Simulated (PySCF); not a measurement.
## NMR parameters of (H2In-mu-NH2)3

(H2In-mu-NH2)3, H12In3N3, point group C1.

Geometry:
```json
{"atom": "In1", "x (Å)": "-0.123", "y (Å)": "-0.137", "z (Å)": "-2.319"}
{"atom": "H2", "x (Å)": "0.936", "y (Å)": "0.899", "z (Å)": "-3.214"}
{"atom": "H3", "x (Å)": "-1.269", "y (Å)": "-1.291", "z (Å)": "-2.911"}
{"atom": "N4", "x (Å)": "1.172", "y (Å)": "-1.116", "z (Å)": "-0.795"}
{"atom": "In5", "x (Å)": "1.912", "y (Å)": "0.227", "z (Å)": "0.815"}
{"atom": "H6", "x (Å)": "3.210", "y (Å)": "-0.581", "z (Å)": "1.629"}
{"atom": "H7", "x (Å)": "1.873", "y (Å)": "1.844", "z (Å)": "0.189"}
{"atom": "N8", "x (Å)": "0.088", "y (Å)": "0.071", "z (Å)": "2.081"}
{"atom": "In9", "x (Å)": "-1.854", "y (Å)": "-0.086", "z (Å)": "0.999"}
{"atom": "H10", "x (Å)": "-1.935", "y (Å)": "-1.754", "z (Å)": "0.534"}
{"atom": "H11", "x (Å)": "-3.025", "y (Å)": "0.868", "z (Å)": "1.847"}
{"atom": "N12", "x (Å)": "-1.223", "y (Å)": "1.059", "z (Å)": "-0.799"}
{"atom": "H13", "x (Å)": "1.978", "y (Å)": "-1.539", "z (Å)": "-1.260"}
{"atom": "H14", "x (Å)": "0.669", "y (Å)": "-1.904", "z (Å)": "-0.380"}
{"atom": "H15", "x (Å)": "0.175", "y (Å)": "-0.742", "z (Å)": "2.693"}
{"atom": "H16", "x (Å)": "0.060", "y (Å)": "0.871", "z (Å)": "2.716"}
{"atom": "H17", "x (Å)": "-2.053", "y (Å)": "1.472", "z (Å)": "-1.228"}
{"atom": "H18", "x (Å)": "-0.647", "y (Å)": "1.856", "z (Å)": "-0.519"}
```

GIAO calculations in PySCF on the PBE0-D3(BJ)/def2-SVP structure: isolated species, scalar relativity only through the core potential, equivalent atoms averaged; basis pcSseg-1 (def2-TZVP on In).

Q: Give the isotropic shieldings (ppm) with B3LYP, PBE0.

A: 
```json
{"atoms": "N4/N8/N12", "environment": "nitrogen bonded to 2 In, 2 H", "B3LYP": "251.5", "PBE0": "257.8"}
{"atoms": "H2/H3/H6/H7/H10/H11", "environment": "hydrogen on a In bonded to 2 N", "B3LYP": "26.29", "PBE0": "26.16"}
{"atoms": "H13/H14/H15/H16/H17/H18", "environment": "hydrogen on a nitrogen bonded to 2 In", "B3LYP": "31.36", "PBE0": "31.27"}
{"atoms": "HOMO–LUMO gap (eV)", "environment": "–", "B3LYP": "6.58", "PBE0": "7.00"}
```

Q: And the chemical shifts, against references computed in the same way?

A: 
| atoms | nucleus, reference | B3LYP | PBE0 |
| --- | --- | --- | --- |
| N4/N8/N12 | ¹⁵N, NH3 | 12.0 | 7.8 |
| H2/H3/H6/H7/H10/H11 | ¹H, TMS | 5.10 | 5.11 |

Q: Which part of the shielding of N4/N8/N12 depends on the functional?

A: Diamagnetic: B3LYP 313, PBE0 313 ppm; paramagnetic: B3LYP -61, PBE0 -56 ppm. The diamagnetic part, set mainly by inner electrons, hardly moves; the paramagnetic part goes with low-lying magnetically allowed excitations and carries the spread.

In is described by an effective core potential, so it has no shielding of its own here; spin–orbit effects on the atoms bonded to it, which can be large, are absent, and the values of these neighbours are rough. Experimental scales use liquid or dissolved standards, which lie at an offset from isolated NH3 (liquid NH3: subtract about 20 ppm).

Wall time of the runs with 18 atoms in the input: B3LYP/pcSseg-1 In:def2-TZVP NMR shielding, 71 s; PBE0/pcSseg-1 In:def2-TZVP NMR shielding, 83 s. They ran on one thread of Arm Neoverse V2. This isn't a like-for-like benchmark. The hosts were shared with other jobs, which can slow a run.
